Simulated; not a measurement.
Gas-phase electronic energies from the program, PBE0-D4/def2-TZVP geometries. CCSD(T)/CBS adds triple-zeta CCSD(T) − MP2 to the extrapolated MP2 energy (def2 sets, frozen cores). This one scheme is used for every species. Functionals use def2-TZVPP. Each species was taken in one conformer, which may not be the lowest.

Consider the ligand exchange at the Si–C bond: `CO[SiH2]CCl` + H–F → `CO[SiH2]F` + `CCl`.

CCSD(T)/CBS gives -155.0 kJ/mol.

Another level gave -158.1 kJ/mol. Which?
A. LDA (SPW92)/def2-TZVPP
B. CAM-B3LYP/def2-TZVPP
C. CAM-B3LYP-D4/def2-TZVPP
D. ωB97M-V/def2-TZVPP

D. ωB97M-V -158.1, LDA (SPW92) -146.0, CAM-B3LYP-D4 -165.3, CAM-B3LYP -172.7 kJ/mol.

Largest T1 diagnostic among the species: 0.011.

In def2-TZVPP, CCSD(T) changes the Hartree–Fock value by +29.6 kJ/mol (the triples alone add +4.2 kJ/mol) and MP2 changes it by +30.3 kJ/mol. Leaving LDA and LC-ωPBE aside and taking each functional with its dispersion term where it has one, the values, not all of them listed here, spread over 25.8 kJ/mol, from B2PLYP to revPBE-D4. LDA lies +8.1 kJ/mol from PBE without D4. From BLYP to BHLYP (50 % exact exchange), in def2-TZVPP and without D4, ΔE moves by −4.3 kJ/mol.

CCSD(T)/CBS has its own doubt, a few kJ/mol and more with outer-core shells, so smaller differences from it don't rank the levels.

Wall-clock times of runs on species here (2 to 12 atoms): revPBE-D4/def2-TZVPP single point (4 runs), 0.15 to 8.5 s each; PBE0-D4/def2-TZVP vibrational analysis (4 runs), 1.2 s to 2.7 min each. They ran on 2 to 4 threads of Arm Neoverse V2 (where recorded). Some hosts were shared, so the times are rough. The program was a development build.
